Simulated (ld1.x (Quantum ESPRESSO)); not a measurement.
# erbium (Er): RRKJ pseudisation with LDA (PZ), scalar-relativistic reference atom.

| Property | Result |
| --- | --- |
| Element | Er (Z = 68) |
| Generator | ld1.x (Quantum ESPRESSO) 7.5 |
| Type | norm-conserving RRKJ (Kleinman–Bylander form) |
| Functional | LDA (PZ) |
| Relativity | scalar-relativistic |
| Frozen core | [Kr] 4d10 5s2 |
| Valence charge | 20 |
| Reference configuration | 4f12 5p6 5d0.5 6s1.5 6p0 |
| Partial waves | 6s (bound): rc 2.75 bohr; 5d (bound): rc 3.95 bohr; 4f (bound): rc 1.10 bohr; 5p (bound): rc 1.90 bohr |
| Local potential | the p channel |
| Core correction | a·sin(br)/r model core, default radius (core density twice the valence density) |

Q: Does this generation succeed?

A: No. ld1.x (Quantum ESPRESSO) 7.5 stopped with "compute_chi: n is too large": the Bessel-function wave could not be built (negative determinant in compute_phi), and the routine for χ then failed on it.

Time and hardware: the run behind this lasted 0.15 s of wall time on one thread (processor not recorded).
